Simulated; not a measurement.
One change: `ClC1=CB1` becomes `FC1=CB1`.

PBE0-D4/def2-TZVP geometries, multiplicity 1.

```csv
property,`ClC1=CB1`
HOMO energy (PBE/def2-TZVPP) / eV,-6.78
HOMO–LUMO gap (PBE/def2-TZVPP) / eV,5.21
LUMO energy (PBE0/def2-TZVPP) / eV,-0.48
size of the dipole moment (B3LYP/def2-TZVPP) / D,0.96
LUMO energy (ωB97M-V/def2-TZVPP) / eV,1.73
HOMO–LUMO gap (B3LYP/def2-TZVPP) / eV,7.19
```

(1) What does the change do to each property? (Best estimate.)

Answers

(1) The calculation gave: 
```csv
property,`FC1=CB1`,shift
HOMO energy (PBE/def2-TZVPP) / eV,-7.15,-0.37
HOMO–LUMO gap (PBE/def2-TZVPP) / eV,5.83,0.62
LUMO energy (PBE0/def2-TZVPP) / eV,-0.25,0.23
size of the dipole moment (B3LYP/def2-TZVPP) / D,1.10,0.14
LUMO energy (ωB97M-V/def2-TZVPP) / eV,1.75,0.02
HOMO–LUMO gap (B3LYP/def2-TZVPP) / eV,7.91,0.72
```

With PBE0 the HOMO falls by 0.50 eV and the LUMO rises by 0.23 eV, so the gap widens by about 0.73 eV. PBE moves the HOMO by -0.37 eV and ωB97M-V by -0.58 eV. Dipoles are sizes alone; their direction can turn.

B3LYP here is the variant with VWN-RPA as its local correlation; programs differ in this.

Positive LUMOs are unbound, so they and the gaps depend on the basis.

Wall times of runs on species here (6 atoms): PBE0-D4/def2-TZVPP single point (2 runs), 0.7 to 1.8 s each; PBE0-D4/def2-TZVP vibrational analysis (2 runs), 20 to 34 s each. They ran on 2 threads of AMD EPYC 9R45 or Arm Neoverse V2. The hosts were shared with other jobs. The program was a development build.
